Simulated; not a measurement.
Species: Db4+. Configuration: [Rn] 5f14 6d1. All-electron calculation, Dirac Kohn-Sham, PBE, spin-unpolarised, spherical densities, point nucleus; open shells are shared between the two j in proportion to 2j + 1. Program: a radial shooting solver on a logarithmic mesh with Libxc functionals.

X-ray form factor f0, the Fourier transform of the density (f0(0) = 101):

sin(theta)/lambda (1/angstrom)  f0 (electrons)
0.05                                   100.190
0.1                                     97.880
0.15                                    94.383
0.2                                     90.103
0.25                                    85.431
0.3                                     80.683
0.4                                     71.746
0.5                                     64.107
0.6                                     57.805
0.8                                     48.275
1                                       41.452
1.25                                    35.127
1.5                                     30.131
2                                       22.311

Time and hardware: the run behind this took 0.24 s of wall time on one thread (processor not recorded).
